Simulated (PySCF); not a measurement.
C₆H₁₁As.
Cartesian coordinates in Å at the PBE0-D3(BJ)/def2-SVP level; atoms count from 1:
```xyz
18
C6H11As angstrom
C      2.0715    1.2755    0.4288
C      1.9212    0.4308   -0.4291
C      1.6884   -0.5869   -1.4262
As     0.4082   -2.0254   -0.8762
C     -0.9029   -0.8945    0.0677
C     -1.7050   -0.0159   -0.8816
C     -2.7717    0.8020   -0.1686
H      2.2268    2.0278    1.1791
H      1.2851   -0.1443   -2.3514
H      2.6243   -1.0993   -1.7001
H      1.1939   -2.4035    0.3770
H     -0.3748   -0.2820    0.8154
H     -1.5667   -1.5869    0.6128
H     -2.1751   -0.6403   -1.6620
H     -1.0199    0.6691   -1.4109
H     -3.4994    0.1509    0.3420
H     -3.3291    1.4395   -0.8719
H     -2.3228    1.4580    0.5940
```

Level: PBE0/pcSseg-1 and PBE0/def2-SVPD in PySCF, non-relativistic, on one gas-phase PBE0-D3(BJ)/def2-SVP geometry that isn't relaxed in the solvent. The solvent is an IEF-PCM continuum (cavity from Bondi-type radii × 1.2). Specific hydrogen bonds and non-electrostatic terms are outside this model. Spin–orbit coupling is left out although an atom past zinc is present.

Gas phase at PBE0/pcSseg-1: HOMO -6.88 eV, LUMO 0.34 eV, dipole 0.63 D.

**Question.** What does the continuum do to the energy, the frontier levels and the dipole at PBE0/pcSseg-1 in chloroform and dichloromethane?

**Answer.** 
```tsv
solvent	ε	E(solvent) − E(gas) (kcal/mol)	polarisation term (kcal/mol)	distortion of the solute (kcal/mol)	HOMO (eV)	LUMO (eV)	dipole (D)
chloroform	4.711	-2.82	-3.02	0.20	-6.89	0.37	0.68
dichloromethane	8.93	-3.39	-3.68	0.29	-6.90	0.37	0.68
```

Polarisation term: ½ Σ q·V over the induced surface charges. Distortion: the rise of the solute's own energy as its density leaves the gas-phase optimum. From chloroform to dichloromethane the lowering changes by a factor 1.20, Onsager's factor (ε − 1)/(2ε + 1) by 1.18 and ε itself by 1.9.

**Question.** Give the dipole vector in the frame of the coordinates (D, pointing from negative to positive charge), gas and dichloromethane.

**Answer.** Gas (-0.45, 0.41, 0.16), solvent (-0.54, 0.40, 0.09). Its length changes by +8 % and its direction by 9°.

**Question.** Which ESP-fitted charges (PBE0/pcSseg-1) respond most in chloroform (means over atoms taken as equivalent)?

**Answer.** 
```json
{"atoms": "C2", "environment": "alkyne carbon", "gas (e)": "-0.104", "solvent (e)": "-0.139", "change": "-0.035"}
{"atoms": "As4", "environment": "arsenic bonded to 2 C and H", "gas (e)": "-0.275", "solvent (e)": "-0.309", "change": "-0.034"}
{"atoms": "C3", "environment": "propargylic carbon", "gas (e)": "-0.057", "solvent (e)": "-0.029", "change": "+0.028"}
{"atoms": "C7", "environment": "methyl carbon", "gas (e)": "-0.559", "solvent (e)": "-0.583", "change": "-0.024"}
{"atoms": "C5", "environment": "chain CH2 carbon", "gas (e)": "+0.010", "solvent (e)": "+0.026", "change": "+0.016"}
{"atoms": "H8", "environment": "alkyne hydrogen", "gas (e)": "+0.290", "solvent (e)": "+0.305", "change": "+0.015"}
```

**Question.** Which Mayer bond orders change most in chloroform?

**Answer.** 
| bond | length (Å) | gas | solvent | change |
| --- | --- | --- | --- | --- |
| C1–C2 | 1.213 | 2.542 | 2.518 | -0.024 |
| C1–H8 | 1.074 | 1.125 | 1.131 | +0.006 |
| C2–C3 | 1.444 | 1.039 | 1.044 | +0.005 |
| C3–H9 | 1.102 | 0.908 | 0.903 | -0.005 |
| C3–H10 | 1.102 | 0.914 | 0.909 | -0.005 |
| As4–C5 | 1.972 | 1.026 | 1.028 | +0.002 |
| As4–H11 | 1.527 | 0.940 | 0.942 | +0.002 |
| C5–H13 | 1.103 | 0.939 | 0.937 | -0.002 |

Gas phase at PBE0/def2-SVPD: HOMO -6.85 eV, LUMO 0.16 eV, dipole 0.61 D.

**Question.** What does the continuum do to the energy, the frontier levels and the dipole at PBE0/def2-SVPD in chloroform?

**Answer.** 
```
   solvent      ε  E(solvent) − E(gas) (kcal/mol)  polarisation term (kcal/mol)  distortion of the solute (kcal/mol)  HOMO (eV)  LUMO (eV)  dipole (D)
chloroform  4.711                           -2.75                         -2.98                                 0.23      -6.85       0.21        0.68
```

**Question.** How does the static polarisability (PBE0/def2-SVPD, frozen core, with the continuum's full static response) change?

**Answer.** 
| medium | isotropic (au) | principal values (au) | ⟨r²⟩ of the electrons (bohr²) |
| --- | --- | --- | --- |
| gas | 104.6 | 87.5, 109.1, 117.3 | 1385.9 |
| chloroform | 134.0 | 114.5, 134.1, 153.4 | 1385.9 |

The isotropic value in chloroform is 1.28 times the gas-phase one; no cavity-field correction is applied. ⟨r²⟩ is taken about the centre of nuclear charge.

Wall time of the runs with 18 atoms in the input: PBE0/pcSseg-1 NMR shielding (3 runs), 29 to 30 s each; TDDFT PBE0/def2-SVPD (2 runs), 50 s to 5.5 min each. They ran on one thread of Arm Neoverse V2. This isn't a like-for-like benchmark. The hosts were shared, so the times are rough.
